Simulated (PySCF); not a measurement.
# A survey of $^{31}$P NMR shifts

[PySCF: coordinates at the GFN2-xTB level; NMR shieldings at PBE0/pcSseg-1/GIAO; rapidly exchanging positions averaged; non-relativistic; gas phase; one conformer]

Shieldings were converted by a linear fit to measured shifts: $^{31}$P (scatter 18.1 ppm rms vs H3PO4, solution or neat liquid). Occasional misses reach two or three times the rms, and more in compound classes unlike the fitted ones.

**Question.** Give the $^{31}$P shifts of `CN=P1(C)CCCC1`, `C[C@@H]1C[P@]1(=O)P`, `C=C[P@H](=O)CP`, `O=[P@@](O)(CC(F)(F)F)C(F)(F)F`.

**Answer.** 
```tsv
compound	environment	δ (ppm)
CN=P1(C)CCCC1	phosphorus bonded to 3 C, N, in a 5-membered ring	10.3
[CH3:1][C@@H:2]1[CH2:3][P@:4]1(=[O:5])[PH2:6]	P4: phosphorus bonded to 2 C, O, P, in a 3-membered ring	-46.3
[CH3:1][C@@H:2]1[CH2:3][P@:4]1(=[O:5])[PH2:6]	P6: phosphorus bonded to P, 2 H	-154.7
[CH2:1]=[CH:2][P@H:3](=[O:4])[CH2:5][PH2:6]	P3: phosphorus bonded to 2 C, O, H	0.8
[CH2:1]=[CH:2][P@H:3](=[O:4])[CH2:5][PH2:6]	P6: phosphorus bonded to C, 2 H	-159.4
O=[P@@](O)(CC(F)(F)F)C(F)(F)F	phosphorus bonded to 2 C, 2 O	13.0
```

**Question.** Order these by $^{31}$P shift, lowest first.
A. C/C(F)=P\C1CCCCC1
B. CC(C)[P@@]1(=N)C[C@H]1C
C. N#CCP=C=C(F)C(F)(F)F
D. C=C[P@@](C)(=N)C(C)C

**Answer.** B (-46.0 ppm, phosphorus bonded to 3 C, N, in a 3-membered ring), D (6.1 ppm, phosphorus bonded to 3 C, N), C (153.2 ppm, phosphorus bonded to 2 C), A (169.0 ppm, phosphorus bonded to 2 C).

Timing: 8 timed runs behind this (PBE0/pcSseg-1 NMR shielding; inputs of 13 to 24 atoms) needed 19 s to 3.6 min of wall time each (median 89 s), on one thread of Arm Neoverse V1 or Arm Neoverse V2 (where recorded). Some hosts were shared with other jobs.
